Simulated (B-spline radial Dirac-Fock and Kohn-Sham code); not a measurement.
# X-ray scattering factor of Th⁴⁹⁺

System: Th⁴⁹⁺, 1s2 2s2 2p6 3s2 3p6 3d10 4s2 4p6 4d5.

Input file task.json (cfg lists n, l and occupation; rrms is the nuclear radius in fm):

```json
{"items": [{
  "Z": 90,
  "q": 49,
  "cfg": [[1, 0, 2], [2, 0, 2], [2, 1, 6], [3, 0, 2], [3, 1, 6], [3, 2, 10], [4, 0, 2], [4, 1, 6], [4, 2, 5]],
  "A": 232,
  "rrms": 5.7848,
  "do": ["scatter"],
  "s": [0.0, 0.06, 0.08, 0.09, 0.12, 0.15, 0.19, 0.23, 0.29, 0.37, 0.46, 0.58, 0.73, 0.92, 1.15, 1.44, 1.81, 2.27, 2.85, 3.58, 4.49, 5.63, 7.07],
  "pz": [0, 0.1, 0.2, 0.3, 0.4, 0.5, 0.6, 0.8, 1.0, 1.2, 1.4, 1.6, 1.8, 2.0, 2.5, 3.0, 4.0, 5.0, 7.0, 10.0, 15.0, 20.0, 30.0, 40.0, 60.0, 100.0],
  "hv_scatter": [2000, 10000, 17479.3, 20000, 100000, 200000, 500000, 1000000]
}]}
```

Command: `python xray_run.py task.json out`

The computed values come from a radial atomic solver: Dirac-Fock densities. f₀ is the Fourier transform of the spherical electron density, S the Waller-Hartree incoherent function, and s = sin θ/λ. The electron scattering factor follows from the Mott-Bethe formula f_e = 0.023934 Å⁻¹·(Z − f₀)/s².

| s (Å⁻¹) | f₀ | S | f_e (Å) |
| --- | --- | --- | --- |
| 0 | 41.000 | 0.000 | – |
| 0.06 | 40.948 | 0.046 | 326.115 |
| 0.08 | 40.907 | 0.081 | 183.591 |
| 0.09 | 40.883 | 0.102 | 145.132 |
| 0.12 | 40.792 | 0.182 | 81.787 |
| 0.15 | 40.676 | 0.283 | 52.467 |
| 0.19 | 40.482 | 0.451 | 32.830 |
| 0.23 | 40.245 | 0.655 | 22.511 |
| 0.29 | 39.811 | 1.026 | 14.283 |
| 0.37 | 39.094 | 1.631 | 8.900 |
| 0.46 | 38.117 | 2.439 | 5.868 |
| 0.58 | 36.578 | 3.675 | 3.801 |
| 0.73 | 34.370 | 5.379 | 2.499 |
| 0.92 | 31.325 | 7.622 | 1.659 |
| 1.15 | 27.618 | 10.256 | 1.129 |
| 1.44 | 23.411 | 13.290 | 0.769 |
| 1.81 | 19.247 | 16.667 | 0.517 |
| 2.27 | 15.768 | 20.132 | 0.345 |
| 2.85 | 12.800 | 23.470 | 0.227 |
| 3.58 | 9.821 | 26.629 | 0.150 |
| 4.49 | 7.078 | 29.668 | 0.098 |
| 5.63 | 5.310 | 32.484 | 0.064 |
| 7.07 | 4.325 | 34.925 | 0.041 |

f₀ starts at the number of electrons, 41, and has fallen to half at s ≈ 1.70 Å⁻¹. The sum of ⟨r²⟩ over the electrons is 1.966 bohr². For an ion f_e diverges as s goes to zero, because of the net charge.
